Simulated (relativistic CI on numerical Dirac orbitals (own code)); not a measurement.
# Line list: Electric-dipole lines, At49+

Calculated at this level of theory: Dirac-Coulomb-Breit CI, orbitals from a KLI potential per configuration, a model potential for QED, unscaled Slater integrals (own radial code, finite nucleus).

CI space (outside the closed core [Ar] 3d10): 4s²4p⁶, 4s²4p⁵4d, 4s²4p⁵4f, 4s4p⁶4d, 4s4p⁶4f, 4p⁶4d4f, 4s²4p⁵5s, 4p⁶4d², 4p⁵4d³, 4p⁵4d²4f, 4p⁵4d²5s, 4p⁶4f², 4p⁵4d4f², 4p⁵4f³, 4p⁵4f²5s. Double excitations out of closed p, d and f shells are left out; levels of such configurations are missing from the list, as are those of other unlisted configurations, and high levels can miss mixing partners.

```csv
λ vac (nm),Lower,Upper,A (s⁻¹),log gf,S velocity/length
2.9841,4p⁶4d² ¹G4 [40],4p⁵4d³ ¹G°4 [162],6.08e+12,0.86,0.81
2.9860,4s²4p⁶ ¹S0 [1],4s²4p⁵4d ¹P°1 [11],5.32e+12,0.33,0.78
3.5230,4s²4p⁵4d ¹D°2 [7],4s4p⁶4d ¹D2 [25],1.38e+12,0.11,0.86
3.5688,4s²4p⁵4d ³P°1 [3],4s4p⁶4d ³D1 [22],1.73e+12,0.00,0.83
3.5728,4s²4p⁵4d ³F°3 [4],4s4p⁶4d ³D2 [23],2.20e+12,0.32,0.94
3.5938,4s²4p⁵4d ³F°4 [6],4s4p⁶4d ³D3 [24],1.97e+12,0.43,0.96
3.5946,4s²4p⁵4f ³G5 [18],4s4p⁶4f ³F°4 [32],2.09e+12,0.56,0.82
3.6027,4s²4p⁵4f ³G4 [16],4s4p⁶4f ³F°3 [31],2.06e+12,0.45,0.83
3.6996,4s²4p⁵4d ³D°3 [8],4s4p⁶4d ³D3 [24],9.41e+11,0.13,0.90
4.2445,4p⁶4d² ³F3 [38],4p⁶4d4f ³G°4 [125],1.56e+12,0.58,0.93
4.3213,4p⁶4d² ¹G4 [40],4p⁶4d4f ³G°5 [127],1.82e+12,0.75,0.96
4.4455,4s²4p⁵4d ³F°2 [10],4s²4p⁵4f ³G3 [26],7.42e+11,0.19,0.99
4.4455,4s²4p⁵4d ³D°2 [5],4s²4p⁵4f ³F3 [17],5.91e+11,0.09,0.96
4.4769,4s²4p⁵4d ³F°3 [4],4s²4p⁵4f ³G4 [16],7.29e+11,0.29,1.03
4.6894,4s²4p⁶ ¹S0 [1],4s²4p⁵4d ¹P°1 [9],1.51e+12,0.18,0.68
4.7022,4p⁶4d² ³F4 [42],4p⁵4d³ ³F°4 [134],1.61e+12,0.68,0.80
4.9488,4s²4p⁵4d ³P°2 [12],4s²4p⁵4f ³D3 [28],6.82e+11,0.24,0.84
4.9715,4s²4p⁵4d ³F°4 [6],4s²4p⁵4f ³G5 [18],5.73e+11,0.37,1.04
4.9995,4s²4p⁵4d ³D°3 [8],4s²4p⁵4f ³F4 [20],5.27e+11,0.25,0.96
5.0037,4s²4p⁵4d ³F°3 [13],4s²4p⁵4f ³G4 [29],5.71e+11,0.29,0.99
```

Terms are leading LS components. Brackets give the number of a level in order of energy, since labels repeat. The list gives strong lines, with weight on those to low levels, among the lowest 200 of 1757 levels, so that lines to higher ones, which can be the strongest, are missing. Levels whose partners in the same complex of configurations lie outside the list can be far off, and so can their lines. Rates are taken at the computed energies, electric ones in the length gauge. A velocity-to-length ratio far from 1 marks an uncertain rate.

At this charge energies of transitions that change n are usually good to better than 1 %, and those within a shell (Δn = 0) to a few per cent.

LS names give the leading component of a level, which can be under half, so a name can repeat, a term be missing and a line seem to break the LS rules.

The run behind this needed 2 s on one thread of Arm Neoverse N1. The host was shared with other jobs, which can slow a run.
